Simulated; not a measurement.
Molecule: NbOCl (charge 0, triplet). SMILES: [O]=[Nb][Cl]
Coordinates optimised at B3LYP-D3(BJ)/def2-TZVP:
```
Nb
O 1 1.6928
Cl 1 2.3272 2 116.16
```
Charge 0, spin multiplicity 3.

Quantity: vertical ionisation energy (to the doublet state of charge +1; each state is the SCF solution reached for its spin; the UHF <S^2> is 0.93 for the doublet (pure: 0.75); for the doublet the Hartree-Fock reference is unstable and T1 is 0.047), in eV. Cores are frozen in MP2, double hybrids, RPA and coupled cluster. Open shells: UHF or UKS. Spin-orbit coupling is left out. The frozen core is the preceding noble-gas configuration, with the filled d and f shells of earlier blocks. In def2 rows, elements after Kr have scalar-relativistic effective core potentials. 

```csv
level,program,vertical ionisation energy (eV)
HF/def2-QZVPPD,unnamed code,…
RI-HF/def2-TZVPPD,unnamed code,7.84
SVWN5/def2-TZVPD,unnamed code,8.06
PBE/def2-TZVPD,unnamed code,7.91
r2SCAN/def2-TZVPD,unnamed code,8.05
B3LYP/def2-TZVPD,unnamed code,8.08
PBE0/def2-TZVPD,unnamed code,…
BHLYP/def2-TZVPD,unnamed code,8.14
CAM-B3LYP/def2-TZVPD,unnamed code,…
wB97M-V/def2-TZVPD,unnamed code,8.06
wB97X-V/def2-TZVPD,unnamed code,…
B2PLYP/def2-TZVPD,unnamed code,7.78
RI-MP2/def2-TZVPPD,unnamed code,7.86
RI-MP2/def2-QZVPPD,unnamed code,…
CCSD/def2-SVPD,unnamed code,7.86
CCSD/def2-TZVPPD,unnamed code,7.89
CCSD(T)/def2-SVPD,unnamed code,7.78
CCSD(T)/def2-TZVPPD,unnamed code,7.81
```

Task: What belongs in the gaps?

Result: 
- HF/def2-QZVPPD, vertical ionisation energy (eV): 7.82
- PBE0/def2-TZVPD, vertical ionisation energy (eV): 8.11
- CAM-B3LYP/def2-TZVPD, vertical ionisation energy (eV): 8.18
- wB97X-V/def2-TZVPD, vertical ionisation energy (eV): 8.00
- RI-MP2/def2-QZVPPD, vertical ionisation energy (eV): 7.85
